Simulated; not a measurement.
Reaction: H3GeO (SMILES [O][GeH3], doublet) → H3GeO (SMILES [OH][GeH2], doublet)
Each species at its own B3LYP-D3(BJ)/def2-TZVP minimum.

Total energies in hartree. Radicals and triplets start from unrestricted determinants; spin-orbit coupling is neglected. Correlated methods leave the cores frozen (noble-gas shells, and filled d and f shells in the p block). No relativity.

| species | HF/cc-pVTZ | CCSD(T)/cc-pVTZ | HF/cc-pVQZ | CCSD(T)/cc-pVQZ | CCSDT(Q)/cc-pVTZ |
|---|---|---|---|---|---|
| 1: H3GeO (SMILES [GeH3][O], doublet) | -2152.00203 | -2152.35752 | -2152.01262 | -2152.39214 | -2152.35902 |
| 2: H3GeO (SMILES [GeH2][OH], doublet) | -2152.02845 | -2152.41120 | -2152.03956 | -2152.44750 | -2152.41246 |

Work out the isomerisation energy (electronic) in kJ/mol: take Hartree-Fock from cc-pVQZ, extrapolate the CCSD(T) correlation energy as X^-3 (X = 3, 4), and add CCSDT(Q) - CCSD(T) in cc-pVTZ. 1 hartree = 2625.5 kJ/mol.


Species 1: correlation (64·(-0.37952) - 27·(-0.35549))/37 = -0.39706; step -0.00150; E1 = -2152.01262 + (-0.39706) + (-0.00150) = -2152.41118
Species 2: correlation (64·(-0.40794) - 27·(-0.38275))/37 = -0.42632; step -0.00126; E2 = -2152.03956 + (-0.42632) + (-0.00126) = -2152.46714
-1·E1 +1·E2 = -0.05596 hartree = -146.9 kJ/mol.
